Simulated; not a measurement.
The numbers below are computed, except where a source is named.
He, configuration 1s1 2p1 (not the ground configuration).

Code: a radial shooting solver on a logarithmic mesh with Libxc functionals. Model: Dirac Kohn-Sham, PBE, spin-unpolarised, spherical densities, finite nucleus; open shells are shared between the two j in proportion to 2j + 1; Gaussian nuclear charge, rms radius 1.6755 fm.

Energy parts (hartree):
| part | energy |
|---|---|
| total | -2.03157 |
| kinetic | 2.01069 |
| electron-nucleus | -4.39480 |
| Hartree | 0.95305 |
| exchange-correlation | -0.60052 |

Orbitals (lengths in bohr, moments of r in powers of bohr; <r^-3> diverges for s and p1/2; r(max) is where P^2 peaks):
orbital      occ.  eigenvalue (hartree)   <r^-3>  r(max)  <r^4>   <1/r>  small-component weight
1s1/2           1              -1.18449        -  0.5077  1.918   1.932                4.97e-05
2p1/2    0.333333              -0.05745        -   3.882   1719  0.2652                3.79e-06
2p3/2    0.666667              -0.05745  0.06303   3.882   1720  0.2652                3.79e-06

The highest occupied level is 2p3/2 at -1.563 eV. Summed over all electrons, <r^2> = 30.15 bohr^2, which gives a Langevin (diamagnetic) susceptibility term of -23.9 x 10^-6 cm^3/mol.

Run on one thread of a shared host, so times are rough (Arm Neoverse V2): 0.03 s of CPU time, 0.03 s wall, 13 iterations on 2208 mesh points.
